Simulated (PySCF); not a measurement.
Ga(F)(OH)2(OH2) (FGaH₄O₃), SMILES O.[OH][Ga]([OH])[F] (of its parts, which are bonded in the computed structure), neutral, multiplicity 1.

Coordinates come from a B3LYP-D3(BJ)/def2-SVP optimisation. Other conformers were not sampled.

Level of theory: TDDFT-PBE/def2-SVPD run with PySCF.

Vertical excitations. The molecule is in vacuum.

Computed lowest excited states:
| state | energy (eV) | λ (nm) | f | main pairs |
|---|---|---|---|---|
| S1 | 5.39 | 230 | 0.003 | HOMO→LUMO 100 % |
| S2 | 5.67 | 219 | 0.047 | HOMO−1→LUMO 98 % |
| S3 | 6.20 | 200 | 0.070 | HOMO−2→LUMO 94 % |
| S4 | 6.58 | 188 | 0.022 | HOMO−3→LUMO 94 % |
| S5 | 6.74 | 184 | 0.018 | HOMO→LUMO+1 91 % |
| S6 | 6.91 | 179 | 0.036 | HOMO−4→LUMO 63 %, HOMO−1→LUMO+1 35 % |
| S7 | 6.97 | 178 | 0.035 | HOMO−1→LUMO+1 58 %, HOMO−4→LUMO 34 % |
| S8 | 7.05 | 176 | 0.019 | HOMO−5→LUMO 96 % |
| S9 | 7.37 | 168 | 0.034 | HOMO→LUMO+2 87 % |
| S10 | 7.41 | 167 | 0.016 | HOMO−2→LUMO+1 83 % |
| T1 | 5.17 | 240 | 0 | HOMO→LUMO 99 % |
| T2 | 5.39 | 230 | 0 | HOMO−1→LUMO 99 % |
| T3 | 5.83 | 213 | 0 | HOMO−2→LUMO 99 % |
| T4 | 6.30 | 197 | 0 | HOMO−3→LUMO 98 % |
Triplets are in the Tamm–Dancoff approximation, which puts them higher than full response would, so one can lie above its singlet here.
